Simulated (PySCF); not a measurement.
A homologous series of growing length: n-germane methyl/methyl. Gas-phase values, no solvent. One relaxed conformer stands for each flexible species; it need not be the lowest. Strings in code marks are SMILES.

Computed with TPSSh-D3(BJ)/def2-TZVP // PBE0-D3(BJ)/def2-SVP run with PySCF. Excitations are Tamm–Dancoff values on a coarser integration grid. The basis has no diffuse functions, so Rydberg states are missing or too high.

```csv
n,species,T1 excitation (TDA) (eV)
2,`[CH3][GeH2][GeH2][CH3]` (C–Ge–Ge–C torsion 179°),6.12
3,"`[GeH2]([GeH2][GeH2][CH3])[CH3]` (C–Ge–Ge–Ge torsion 180°, Ge–Ge–Ge–C torsion 180°)",5.79
4,`[GeH2]([GeH2][CH3])[GeH2][GeH2][CH3]`,5.26
5,`[GeH2]([CH3])[GeH2][GeH2][GeH2][GeH2][CH3]`,4.90
6,`[CH3][GeH2][GeH2][GeH2][GeH2][GeH2][GeH2][CH3]`,4.66
```

Problem. Fit the T1 excitation (TDA) to a + b/n by least squares and give the limit of the infinite chain.

Solution. a = 4.08 eV and b = 4.37 eV, with a largest residual of 0.25 eV. The limit a is a rough one, since such series level off at large n.
